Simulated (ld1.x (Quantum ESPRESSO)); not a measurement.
**calcium (Ca): excitation energies, all-electron against ultrasoft**

- Element: calcium (Ca)
- Generator: ld1.x (Quantum ESPRESSO) 7.5
- Type: ultrasoft
- Functional: PBE
- Relativity: scalar-relativistic
- Frozen core: [Ne]
- Valence charge: 10
- Reference configuration: 3s2 3p6 3d0 4s2 4p0
- Partial waves: 3s (bound): rcut 1.95, rcutus 2.25 bohr; 4s (bound): rcut 1.95, rcutus 2.25 bohr; 3p (bound): rcut 1.75, rcutus 2.10 bohr; 4p (bound, empty): rcut 1.75, rcutus 2.10 bohr; 3d (bound, empty): rcut 2.40, rcutus 3.15 bohr; 3d channel at 0.3 Ry: rcut 2.40, rcutus 3.15 bohr
- Local potential: all-electron potential smoothed inside 1.85 bohr (lloc = -1)
- Core correction: none
- Augmentation charge: PSQ, inside the norm-conserving radii

Energies are relative to the spin-unpolarised reference configuration 3s2 3p6 3d0 4s2 4p0; without spin polarisation the order of configurations can differ from experiment. Not all tests gave a result: test run stopped at test 6 of 7 (negative rho).

Its overlap operator is not positive definite in a basis up to 400 Ry (lowest eigenvalue s -0.01, p -0.20), so the file is unfit for use: the generalised eigenproblem breaks down once the basis is large enough, and its test numbers describe a broken file.

```json
{"valence configuration": "3s2 3p6 3d0 4s1 4p0", "charge": "+1", "ΔE all-electron (eV)": "6.309", "error AE − PS (meV)": "-1.2"}
{"valence configuration": "3s2 3p6 3d0 4s0 4p0", "charge": "+2", "ΔE all-electron (eV)": "18.130", "error AE − PS (meV)": "-8.4"}
{"valence configuration": "3s2 3p6 3d0 4s1.5 4p0", "charge": "+0.5", "ΔE all-electron (eV)": "2.504", "error AE − PS (meV)": "-0.2"}
{"valence configuration": "3s2 3p6 3d1 4s0 4p0", "charge": "+1", "ΔE all-electron (eV)": "7.688", "error AE − PS (meV)": "+22"}
{"valence configuration": "3s2 3p5 3d0 4s2 4p0", "charge": "+1", "ΔE all-electron (eV)": "34.668", "error AE − PS (meV)": "+84"}
```

Levels in the configuration 3s2 3p6 3d1 4s0 4p0:

| level | all-electron (eV) | pseudo (eV) |
| --- | --- | --- |
| 3s | -50.075 | -50.226 |
| 3p | -31.179 | -31.275 |
| 3d | -5.687 | -5.735 |

The ghost test of this file was not conclusive.

Time and hardware: the calculation behind this took 1.2 s of wall time on one thread (processor not recorded).
